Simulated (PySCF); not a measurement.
Several orderings of computed values.

Species are written as SMILES; each is one conformer at its optimised geometry, gas phase (atoms past krypton carry core potentials, spin–orbit coupling is left out); the electronic structure was computed with PySCF and density fitting.

Dipoles, sizes and rotational constants follow the conformer. The torsions of the flexible species, by atom-mapped SMILES:
- `[OH:1][B:2]1[O:3][CH2:4][c:5]2[cH:6][cH:7][cH:8][c:9]([F:10])[c:11]21`: H–O1–B2–O3 180°
- `[F:1][CH2:2][c:3]1[cH:4][cH:5][c:6]([Cl:7])[cH:8][cH:9]1`: F1–C2–C3–C4 0°
- `[CH2:1]=[N:2][c:3]1[cH:4][cH:5][c:6]([OH:7])[s:8]1`: C1–N2–C3–C4 -179°, H–O7–C6–C5 180°
- `[CH3:1][NH:2][Si@@H:3]1[CH:4]=[CH:5][C:6]1=[O:7]`: C1–N2–Si3–C4 -97°
- `[CH:1]#[C:2]/[CH:3]=[N:4]/[SiH2:5][O:6][CH3:7]`: C3–N4–Si5–O6 -127°, N4–Si5–O6–C7 -51°

Question: Rank by static isotropic polarisability, lowest first (CAM-B3LYP/def2-SVPD at PBE0-D3(BJ)/def2-SVP geometries).
A. `[O+]#[C-]->[Ru+2]1234(<-[PH3])(<-[C-]#[O+])<-[cH]5[cH]->1[cH]->2[cH-]->3[cH]->45`
B. `OB1OCc2cccc(F)c21`
C. `[N]([GeH3])(CC)CC`
D. `[BH2][GeH2][CH3]`

Answer: D (61.5 au), C (90.0 au), B (95.8 au), A (128.0 au).

Question: Rank by smallest rotational constant, lowest first (GFN2-xTB).
A. `FCc1ccc(Cl)cc1`
B. `C#C/C=N/[SiH2]OC`
C. `CN[Si@@H]1C=CC1=O`
D. `C=Nc1ccc(O)s1`

Answer: A (0.579 GHz), B (0.849 GHz), D (0.999 GHz), C (1.167 GHz).

Q: By how much do the two ends of that ranking differ?

A: By 0.588 GHz, between `CN[Si@@H]1C=CC1=O` and `FCc1ccc(Cl)cc1`.

Question: Rank by HOMO energy, lowest first (CAM-B3LYP/def2-SVPD at PBE0-D3(BJ)/def2-SVP geometries).
A. `[O+]#[C-]->[Ru+2]1234(<-[PH3])(<-[C-]#[O+])<-[cH]5[cH]->1[cH]->2[cH-]->3[cH]->45`
B. `[BH2][GeH2][CH3]`
C. `OB1OCC2=CC=CC(F)=C12`
D. `[H][Ge]([H])([H])[N](CC)CC`

Answer: A (-12.98 eV), B (-9.37 eV), C (-8.64 eV), D (-7.39 eV).

Q: Give the two extremes of that set in hartree.

A: `[O+]#[C-]->[Ru+2]1234(<-[PH3])(<-[C-]#[O+])<-[cH]5[cH]->1[cH]->2[cH-]->3[cH]->45`: -0.477 Eh; `[H][Ge]([H])([H])[N](CC)CC`: -0.272 Eh.

Question: Rank by lowest singlet excitation, lowest first (TDDFT CAM-B3LYP/def2-SVPD at PBE0-D3(BJ)/def2-SVP geometries).
A. `[O+]#[C-]->[Ru+2]1234(<-[PH3])(<-[C-]#[O+])<-[cH]5[cH]->1[cH]->2[cH-]->3[cH]->45`
B. `OB1OCc2cccc(F)c21`
C. `[BH2][GeH2][CH3]`
D. `[H][Ge]([H])([H])[N](CC)CC`

Answer: C (4.04 eV), A (4.34 eV), B (5.22 eV), D (5.54 eV).

Q: Give the two extremes of that set as wavelengths.

A: `[BH2][GeH2][CH3]`: 307 nm; `[H][Ge]([H])([H])[N](CC)CC`: 224 nm.

Wall time of the runs: TDDFT PBE0/def2-SVPD (2 runs, 13 to 15 atoms), 28 to 85 s each on one thread; TDDFT CAM-B3LYP/def2-SVPD (6 runs, 10 to 19 atoms), 68 s to 6.1 min each on 1 to 2 threads. They ran on various Arm Neoverse and Intel Xeon processors. Each time covers all that its run computed. The hosts were shared with other jobs.
